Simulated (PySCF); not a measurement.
Input of a run (PBE0-D3(BJ)/def2-SVP geometry optimisation, gas phase, def2 core potentials past Kr (PySCF 2.14.0)), started from a GFN2-xTB structure with every atom displaced at random (by about 0.03 Å):
```
{"job": {"xc": "PBE0", "basis": "def2-SVP", "d3": "d3bj", "grid": 1, "maxiter": 30, "shake": 0.03, "kind": "geom"}, "charge": 0, "multiplicity": 1}
Tc    -0.083220     0.065470    -0.740360
C     -0.140680     0.102560     1.463330
C      0.576010    -0.627660     2.238380
H     -0.713160     0.784800     1.990940
H      1.362100    -1.347580     1.871810
H      0.554610    -0.541590     3.336770
C     -0.129840     0.159330    -2.715650
O     -0.120990     0.196880    -3.874170
C      1.797460     0.166100    -0.501840
O      2.911410     0.147670    -0.302160
C     -2.119800     0.120030    -0.550600
O     -3.199450     0.116560    -0.361410
C     -0.220880     2.120100    -0.591850
O     -0.177660     3.219420    -0.334020
C     -0.166300    -1.837270    -0.557810
O     -0.163960    -2.878770    -0.304910
```

Output (energies in Eh, forces in Eh/bohr):
```
step   0  E = -724.34270672  max force = 0.202935
step   1  E = -724.37887074  max force = 0.037558
step   2  E = -724.37955131  max force = 0.009079
step   3  E = -724.38115900  max force = 0.004533
step   4  E = -724.38125617  max force = 0.003847
step   5  E = -724.38152137  max force = 0.001026
step   6  E = -724.38156086  max force = 0.001857
step   7  E = -724.38159176  max force = 0.001220
step   8  E = -724.38160584  max force = 0.000542
step   9  E = -724.38160763  max force = 0.000306
optimisation converged
```

**Question.** Summarise the run.

**Answer.** The energy falls by 24.4 kcal/mol over 10 energy and gradient evaluations, the largest force component goes from 0.2029 to 3.1e-04 Eh/bohr, and the atoms move by 0.081 Å rms after alignment. The bond that changes most is Tc1–C9 (ends: technetium bonded to 6 C; carbon bonded to O and Tc), which lengthens by 0.088 Å. Bonds longer at the end by more than 0.005 Å: 8 of 15; shorter: 6. Among the angles that change most is Tc1–C13–O14, from 169.1° to 177.7°. The energy never rose by more than 1e-6 Eh on the way. The first step brought 93 % of the lowering.

**Question.** What are the final bond lengths?

**Answer.** Tc1–C2 2.197 Å, Tc1–C7 1.970 Å, Tc1–C9 1.987 Å, Tc1–C11 1.985 Å, Tc1–C13 1.986 Å, Tc1–C15 1.987 Å, C2–C3 1.338 Å, C2–H4 1.100 Å, C3–H5 1.097 Å, C3–H6 1.098 Å, C7–O8 1.144 Å, C9–O10 1.138 Å, C11–O12 1.139 Å, C13–O14 1.139 Å, C15–O16 1.138 Å. Numbering counts from 1 in the input's order; the species is Tc(vinyl)(CO)5 (`C=[CH][Tc](<-[C-]#[O+])(<-[C-]#[O+])(<-[C-]#[O+])(<-[C-]#[O+])<-[C-]#[O+]`).

The run used 214 basis functions and 84 SCF cycles in all. The run took 5.3 min on an Arm Neoverse V2 with one thread, no GPU, on a shared host, and the process peaked at 1.4 GiB of memory.

Whether it is a minimum is left open (no frequencies).
